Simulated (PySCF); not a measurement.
C₂H₅Ga (SMILES C=[CH][GaH2]), singlet, geometry from GFN2-xTB (such geometries of metal compounds can be far from the true shape).

The PySCF input:
```python
from pyscf import gto, scf, dft, tdscf

mol = gto.M(
    atom='''
Ga   -0.07131881    0.09029471    0.73380578
H    -0.88610036    1.44307634    0.80495467
H     0.30616078   -0.59098057    2.11237419
C     0.39341567   -0.61246005   -1.08830328
C    -0.01822282    0.11241158   -2.12443241
H     0.95009744   -1.53170901   -1.26655324
H     0.16451676   -0.15166391   -3.15808669
H    -0.57494858    1.03243207   -1.96425405
''',
    basis='6-31g',
    verbose=4,
)

mf = dft.RKS(mol)
mf.xc = 'wb97x'
mf.kernel()
td = mf.TDA()
td.nstates = 5
td.kernel()
td.analyze()
```

What does this run give for the lowest excitation energy found, HOMO energy, nuclear repulsion energy, excitation energies found, dipole moment, number of basis functions?


```yaml
lowest_excitation_energy_found: 5.05 eV
HOMO energy: -10.24 eV
nuclear_repulsion_energy: 152.9739 Eh
excitation_energies_found: 5.05, 5.45, 6.31, 7.31, 8.28 eV
dipole_moment: 0.88 D
number_of_basis_functions: 55
```
